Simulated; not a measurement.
Q: Pu VI, 89 electrons, occupied as [Rn] 5f3. All-electron calculation, scalar-relativistic Kohn-Sham, LDA (Slater exchange, Perdew-Wang correlation), spin-polarised, spherical densities, finite nucleus; open shells are filled with parallel spins first (spin-orbit coupling, left out, can overturn this in heavy ions); Fermi nuclear charge, rms radius 5.8948 fm. Program: a radial shooting solver on a logarithmic mesh with Libxc functionals. Some entries of the table are withheld. Estimate them.

orbital,occ.,eigenvalue (eV),<1/r> (bohr^-1),<r^2> (bohr^2)
1s down,1,-122147.1,127.3,0.0002467
1s up,1,-122147.1,127.3,0.0002467
2s up,1,-23081.67,30.04,0.003674
2s down,1,-23081.65,30.04,0.003674
2p up,3,-19063.97,24.82,0.003318
2p down,3,-19063.95,24.82,0.003318
3s up,1,-5915.077,11.05,0.02353
3s down,1,-5914.715,11.06,0.02353
3p up,3,-4805.097,9.594,0.02542
3p down,3,-4804.723,9.594,0.02541
3d up,5,-3868.555,8.881,0.02119
3d down,5,-3868.253,8.881,0.02119
4s up,1,-1570.973,4.836,0.1081
4s down,1,-1570.703,4.835,0.1081
4p up,3,-1208.347,4.232,0.1268
4p down,3,-1208.097,4.232,0.1268
4d up,5,-853.0754,3.824,0.1379
4d down,5,-852.8009,3.824,0.1379
4f up,7,-480.4198,3.484,0.1353
4f down,7,-480.0345,3.485,0.1352
5s up,1,-400.0891,2.203,0.4555
5s down,1,-398.8572,2.207,0.4544
5p up,3,-286.0174,1.898,0.5793
5p down,3,-284.4723,1.902,0.5777
5d up,5,-168.3112,1.588,0.7901
5d down,5,-166.4893,1.591,0.7883
6s up,1,-105.8991,0.9798,2.037
6s down,1,-104.2171,0.9745,2.056
6p up,3,-75.7064,0.8078,2.881
6p down,3,-74.4252,0.8005,2.922
5f up,3,-60.2790,(1),1.609
5f down,0,-58.4432,(2),1.638

A: 
(1) 5f up <1/r> (bohr^-1): 1.109
(2) 5f down <1/r> (bohr^-1): 1.103

Cost: the run behind this needed 1.6 s of wall time on one thread (processor not recorded).
